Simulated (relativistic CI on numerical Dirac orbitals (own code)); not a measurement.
# Th LXXIII: computed level list

Method of calculation: Dirac-Coulomb-Breit CI, orbitals from a KLI potential per configuration, model QED, unscaled Slater integrals (own radial code, finite nucleus).

Configuration list (outside the closed core [Ne]): 3s2 3p6, 3s2 3p5 3d, 3s 3p6 3d, 3s2 3p5 4s, 3s2 3p5 4p, 3s2 3p5 4d, 3s2 3p5 4f, 3s 3p6 4s, 3p6 3d2, 3p5 3d3, 3p5 3d2 4s, 3p5 3d2 4p, 3p5 3d2 4d, 3p5 3d2 4f, 3p6 3d 4s, 3p5 3d 4s2, 3p5 3d 4s 4p, 3p5 3d 4s 4d, 3p5 3d 4s 4f. Double excitations out of closed p, d and f shells are left out; levels of such configurations are missing from the list, as are those of other unlisted configurations, and high levels can miss mixing partners.

| No. | Configuration | Term | J | E (Ry) | % | Next component (%) | Landé g | jj configuration (%) |
| --- | --- | --- | --- | --- | --- | --- | --- | --- |
| 1 | 3s2 3p6 | 1S | 0 | 0.000 | 100 |  |  | closed (100) |
| 2 | 3s2 3p5 3d | 3P° | 0 | 22.555 | 100 |  |  | 3p3/2^3 3d3/2 (100) |
| 3 | 3s2 3p5 3d | 3P° | 1 | 23.729 | 62 | 35 3D° | 1.116 | 3p3/2^3 3d3/2 (99) |
| 4 | 3s2 3p5 3d | 3F° | 3 | 23.939 | 55 | 39 1F° | 1.048 | 3p3/2^3 3d3/2 (100) |
| 5 | 3s2 3p5 3d | 3D° | 2 | 24.375 | 53 | 19 3F° | 1.051 | 3p3/2^3 3d3/2 (100) |
| 6 | 3s2 3p5 3d | 3F° | 4 | 37.543 | 100 |  | 1.231 | 3p3/2^3 3d5/2 (100) |
| 7 | 3s2 3p5 3d | 1D° | 2 | 38.098 | 47 | 43 3P° | 1.191 | 3p3/2^3 3d5/2 (100) |
| 8 | 3s2 3p5 3d | 3D° | 3 | 39.140 | 70 | 28 1F° | 1.217 | 3p3/2^3 3d5/2 (100) |
| 9 | 3s2 3p5 3d | 1P° | 1 | 41.945 | 58 | 24 3P° | 1.008 | 3p3/2^3 3d5/2 (98) |
| 10 | 3s2 3p5 3d | 3F° | 2 | 90.033 | 74 | 21 1D° | 0.746 | 3p1/2 3p3/2^4 3d3/2 (100) |
| 11 | 3s2 3p5 3d | 3D° | 1 | 93.584 | 46 | 39 1P° | 0.819 | 3p1/2 3p3/2^4 3d3/2 (100) |
| 12 | 3s2 3p5 3d | 3P° | 2 | 104.499 | 46 | 37 3D° | 1.266 | 3p1/2 3p3/2^4 3d5/2 (100) |
| 13 | 3s2 3p5 3d | 3F° | 3 | 104.969 | 43 | 34 1F° | 1.091 | 3p1/2 3p3/2^4 3d5/2 (100) |
| 14 | 3s 3p6 3d | 3D | 1 | 112.303 | 100 |  | 0.480 | 3s 3d3/2 (100) |
| 15 | 3s 3p6 3d | 3D | 2 | 112.997 | 67 | 33 1D | 1.088 | 3s 3d3/2 (100) |
| 16 | 3s 3p6 3d | 3D | 3 | 126.569 | 100 |  | 1.313 | 3s 3d5/2 (100) |
| 17 | 3s 3p6 3d | 1D | 2 | 127.926 | 67 | 33 3D | 1.038 | 3s 3d5/2 (100) |
| 18 | 3p6 3d2 | 3F | 2 | 226.163 | 71 | 25 1D | 0.764 | 3d3/2^2 (100) |
| 19 | 3p6 3d2 | 3P | 0 | 228.603 | 65 | 35 1S |  | 3d3/2^2 (100) |
| 20 | 3p6 3d2 | 3F | 3 | 240.053 | 100 |  | 1.064 | 3d3/2 3d5/2 (100) |
| 21 | 3p6 3d2 | 3P | 2 | 241.102 | 50 | 27 1D | 1.154 | 3d3/2 3d5/2 (100) |
| 22 | 3p6 3d2 | 1G | 4 | 241.385 | 75 | 25 3F | 1.042 | 3d3/2 3d5/2 (100) |
| 23 | 3p6 3d2 | 3P | 1 | 241.644 | 100 |  | 1.483 | 3d3/2 3d5/2 (100) |
| 24 | 3p5 3d3 | 3D° | 2 | 249.123 | 28 | 17 5F° | 1.066 | 3p3/2^3 3d3/2^3 (99) |
| 25 | 3p5 3d3 | 5D° | 1 | 249.770 | 24 | 24 3P° | 1.021 | 3p3/2^3 3d3/2^3 (98) |
| 26 | 3p5 3d3 | 3P° | 0 | 250.044 | 50 | 42 5D° |  | 3p3/2^3 3d3/2^3 (99) |
| 27 | 3p5 3d3 | 3F° | 3 | 250.083 | 26 | 19 3G° | 1.044 | 3p3/2^3 3d3/2^3 (99) |
| 28 | 3p6 3d2 | 3F | 4 | 254.724 | 75 | 25 1G | 1.170 | 3d5/2^2 (100) |
| 29 | 3p6 3d2 | 1D | 2 | 255.659 | 48 | 46 3P | 1.190 | 3d5/2^2 (100) |
| 30 | 3p6 3d2 | 1S | 0 | 258.055 | 65 | 35 3P |  | 3d5/2^2 (100) |
| 31 | 3p5 3d3 | 5F° | 3 | 262.091 | 38 | 22 3D° | 1.247 | 3p3/2^3 3d3/2^2 3d5/2 (99) |
| 32 | 3p5 3d3 | 5G° | 4 | 262.627 | 34 | 22 3F° | 1.172 | 3p3/2^3 3d3/2^2 3d5/2 (99) |
| 33 | 3p5 3d3 | 5S° | 2 | 262.804 | 24 | 23 3P° | 1.409 | 3p3/2^3 3d3/2^2 3d5/2 (99) |
| 34 | 3p5 3d3 | 5D° | 2 | 263.168 | 41 | 27 3F° | 1.173 | 3p3/2^3 3d3/2^2 3d5/2 (98) |
| 35 | 3p5 3d3 | 5D° | 1 | 263.276 | 40 | 34 3D° | 0.979 | 3p3/2^3 3d3/2^2 3d5/2 (99) |
| 36 | 3p5 3d3 | 3H° | 6 | 263.321 | 42 | 26 3I° | 1.091 | 3p3/2^3 3d3/2^2 3d5/2 (100) |
| 37 | 3p5 3d3 | 3G° | 5 | 263.375 | 33 | 33 3H° | 1.124 | 3p3/2^3 3d3/2^2 3d5/2 (99) |
| 38 | 3p5 3d3 | 3G° | 3 | 263.515 | 42 | 19 3F° | 1.037 | 3p3/2^3 3d3/2^2 3d5/2 (99) |
| 39 | 3p5 3d3 | 5D° | 0 | 263.523 | 41 | 39 3P° |  | 3p3/2^3 3d3/2^2 3d5/2 (98) |
| 40 | 3p5 3d3 | 3F° | 4 | 263.571 | 27 | 24 3H° | 1.046 | 3p3/2^3 3d3/2^2 3d5/2 (99) |
| 41 | 3p5 3d3 | 3G° | 4 | 264.160 | 37 | 22 3F° | 1.077 | 3p3/2^3 3d3/2^2 3d5/2 (99) |
| 42 | 3p5 3d3 | 3D° | 2 | 264.367 | 33 | 24 5D° | 1.198 | 3p3/2^3 3d3/2^2 3d5/2 (99) |
| 43 | 3p5 3d3 | 3S° | 1 | 264.465 | 32 | 25 3P° | 1.624 | 3p3/2^3 3d3/2^2 3d5/2 (99) |
| 44 | 3p5 3d3 | 3G° | 3 | 264.518 | 27 | 25 3F° | 1.115 | 3p3/2^3 3d3/2^2 3d5/2 (98) |
| 45 | 3p5 3d3 | 1H° | 5 | 264.890 | 32 | 31 3G° | 1.054 | 3p3/2^3 3d3/2^2 3d5/2 (99) |
| 46 | 3p5 3d3 | 3F° | 4 | 266.244 | 45 | 21 5D° | 1.201 | 3p3/2^3 3d3/2^2 3d5/2 (99) |
| 47 | 3p5 3d3 | 3P° | 2 | 266.640 | 28 | 23 3D° | 1.162 | 3p3/2^3 3d3/2^2 3d5/2 (99) |
| 48 | 3p5 3d3 | 3D° | 1 | 267.373 | 45 | 16 5F° | 0.730 | 3p3/2^3 3d3/2^2 3d5/2 (98) |
| 49 | 3p5 3d3 | 3G° | 3 | 267.429 | 44 | 27 1F° | 0.960 | 3p3/2^3 3d3/2^2 3d5/2 (98) |
| 50 | 3p5 3d3 | 3F° | 2 | 267.638 | 47 | 22 1D° | 0.860 | 3p3/2^3 3d3/2^2 3d5/2 (99) |
| 51 | 3p5 3d3 | 3D° | 3 | 267.770 | 34 | 23 3G° | 1.118 | 3p3/2^3 3d3/2^2 3d5/2 (99) |
| 52 | 3p5 3d3 | 3D° | 1 | 270.247 | 37 | 31 1P° | 0.974 | 3p3/2^3 3d3/2^2 3d5/2 (98) |
| 53 | 3s2 3p5 4s | 3P° | 2 | 275.556 | 100 |  | 1.481 | 3p3/2^3 4s (100) |
| 54 | 3s2 3p5 4s | 1P° | 1 | 275.941 | 66 | 34 3P° | 1.146 | 3p3/2^3 4s (100) |
| 55 | 3p5 3d3 | 5F° | 4 | 276.184 | 33 | 23 5D° | 1.236 | 3p3/2^3 3d3/2 3d5/2^2 (99) |
| 56 | 3p5 3d3 | 5G° | 5 | 276.582 | 48 | 19 5F° | 1.205 | 3p3/2^3 3d3/2 3d5/2^2 (99) |
| 57 | 3p5 3d3 | 3D° | 2 | 276.886 | 31 | 29 3F° | 1.166 | 3p3/2^3 3d3/2 3d5/2^2 (100) |
| 58 | 3p5 3d3 | 5G° | 6 | 276.916 | 48 | 23 3I° | 1.168 | 3p3/2^3 3d3/2 3d5/2^2 (99) |
| 59 | 3p5 3d3 | 3I° | 7 | 277.535 | 100 |  | 1.123 | 3p3/2^3 3d3/2 3d5/2^2 (100) |
| 60 | 3p5 3d3 | 3G° | 5 | 277.694 | 36 | 30 3H° | 1.146 | 3p3/2^3 3d3/2 3d5/2^2 (99) |
| 61 | 3p5 3d3 | 3G° | 3 | 277.708 | 24 | 21 1F° | 1.144 | 3p3/2^3 3d3/2 3d5/2^2 (99) |
| 62 | 3p5 3d3 | 3F° | 4 | 277.788 | 29 | 26 5D° | 1.198 | 3p3/2^3 3d3/2 3d5/2^2 (99) |
| 63 | 3p5 3d3 | 3P° | 1 | 277.814 | 60 | 20 5D° | 1.478 | 3p3/2^3 3d3/2 3d5/2^2 (99) |
| 64 | 3p5 3d3 | 3D° | 2 | 277.863 | 32 | 15 5P° | 1.368 | 3p3/2^3 3d3/2 3d5/2^2 (99) |
| 65 | 3p5 3d3 | 3D° | 3 | 278.366 | 40 | 25 5D° | 1.264 | 3p3/2^3 3d3/2 3d5/2^2 (99) |
| 66 | 3p5 3d3 | 3F° | 4 | 278.713 | 44 | 16 3H° | 1.141 | 3p3/2^3 3d3/2 3d5/2^2 (99) |
| 67 | 3p5 3d3 | 3H° | 6 | 278.771 | 70 | 23 1I° | 1.098 | 3p3/2^3 3d3/2 3d5/2^2 (100) |
| 68 | 3p5 3d3 | 3F° | 3 | 278.916 | 44 | 30 3D° | 1.217 | 3p3/2^3 3d3/2 3d5/2^2 (99) |
| 69 | 3p5 3d3 | 3G° | 5 | 278.952 | 67 | 17 1H° | 1.122 | 3p3/2^3 3d3/2 3d5/2^2 (100) |
| 70 | 3p5 3d3 | 1G° | 4 | 279.004 | 35 | 26 3G° | 1.128 | 3p3/2^3 3d3/2 3d5/2^2 (99) |

Energies count from the lowest computed level; ° marks odd parity. Filled j subshells are mostly left out of the jj labels.

The mean weight of the leading LS term, summed over parents, in these 70 levels is 53 %, and that of the leading jj configuration (from the same eigenvectors) 99 %, so jj coupling describes them better and the LS labels are nominal.

At this charge energies of transitions that change n are usually good to better than 1 %, and those within a shell (Δn = 0) to a few per cent.

LS names give the leading component of a level, which can be under half, so a name can repeat, a term be missing and a line seem to break the LS rules.

The run behind this took 2.5 s (wall time) on one thread of Arm Neoverse N1. The host was shared with other jobs, which can slow a run.
